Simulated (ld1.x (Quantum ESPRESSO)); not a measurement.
# Building the PAW potential for Pa (Z = 91) (PBE, scalar-relativistic).

protactinium, PAW, made with ld1.x (Quantum ESPRESSO) 7.5 (PBE, scalar-relativistic). Core [Rn], reference 5f2 6d1 7s1 7p0 (charge +1). Waves: 7s (bound): rcut 2.60, rcutus 3.25 bohr; 7s channel at 0.2 Ry: rcut 2.60, rcutus 3.25 bohr; 7p (bound, empty): rcut 4.40, rcutus 4.70 bohr; 7p channel at 0.05 Ry: rcut 4.40, rcutus 4.70 bohr; 6d (bound): rcut 2.25, rcutus 2.60 bohr; 6d channel at 0.9 Ry: rcut 2.25, rcutus 2.60 bohr; 5f (bound): rcut 1.10, rcutus 1.45 bohr; 5f channel at 1.45 Ry: rcut 1.10, rcutus 1.45 bohr. Local part: all-electron potential smoothed inside 2.45 bohr (lloc = -1). Core correction: Bessel-smoothed model core inside 1.20 bohr. Augmentation charge: PSQ, inside the norm-conserving radii.

(1) Is a potential produced?

Answers

(1) No. ld1.x (Quantum ESPRESSO) 7.5 stopped with "new_paw_hamiltonian: negative rho": the spherical valence density built from the smooth waves and the augmentation charge turned negative at some radius.

The calculation behind this lasted 0.23 s of wall time on one thread (processor not recorded).
